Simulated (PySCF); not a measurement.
Bonds (- single, = double, # triple, : aromatic): C1-O2 1.410 Å, O2-B3 1.339 Å, B3-O4 1.354 Å, B3-C5 1.564 Å, C5#N6 1.159 Å. C1 carries H7, H8, H9; O4 carries H10.

Geometry: PBE0-D3(BJ)/def2-SVP; GIAO shifts from PySCF 2.14, gas phase, non-relativistic, averaged over equivalent atoms.

At wB97X-D/pcSseg-2 (272 basis functions, 33 s wall time on 1 thread of an Arm Neoverse V1, shared host):
```json
{"atoms": "C5", "δ (ppm)": "129.5"}
{"atoms": "C1", "δ (ppm)": "52.9"}
{"atoms": "O4", "δ (ppm)": "125.9"}
{"atoms": "O2", "δ (ppm)": "100.8"}
{"atoms": "B3", "δ (ppm)": "15.8"}
{"atoms": "N6", "δ (ppm)": "342.4"}
{"atoms": "H10", "δ (ppm)": "4.40"}
{"atoms": "H7/H8/H9", "δ (ppm)": "3.72"}
```

References, each an isolated molecule treated in the same way: TMS for 13C (σref 184.42) and 1H (σref 31.36); 17O (σref 326.83) against H2O; BF3·OEt2 for 11B (σref 99.96); NH3 for 15N (σref 260.06).

Predict the values at OPBE/pcSseg-2 on the same geometry.

Results:


```
   atoms  δ at OPBE/pcSseg-2  change
      C5               122.9    -6.6
      C1                53.6    +0.7
      O4               137.1   +11.2
      O2               117.8   +17.0
      B3                12.3    -3.5
      N6               327.3   -15.1
     H10                4.49   +0.09
H7/H8/H9                3.76   +0.04
```

References, each an isolated molecule treated in the same way: TMS for 13C (σref 184.41), 1H (σref 31.20); H2O for 17O (σref 329.21); 11B (σref 97.73) vs BF3·OEt2; 15N (σref 262.82) against NH3.

The largest change is at O2 (oxygen bonded to C, B). Cost: 272 basis functions, 41 s wall time on 1 thread of an Arm Neoverse V1, shared host.

A carbon bonded to boron is broadened by the quadrupolar boron nucleus and is often missing from a measured spectrum. Experimental scales use liquid or dissolved standards, which lie at an offset from isolated NH3 (liquid NH3: subtract about 20 ppm) and H2O (liquid H2O: subtract about 36 ppm). Unscaled 15N shifts of sp2 nitrogen come out 20 to 40 ppm too high even then.
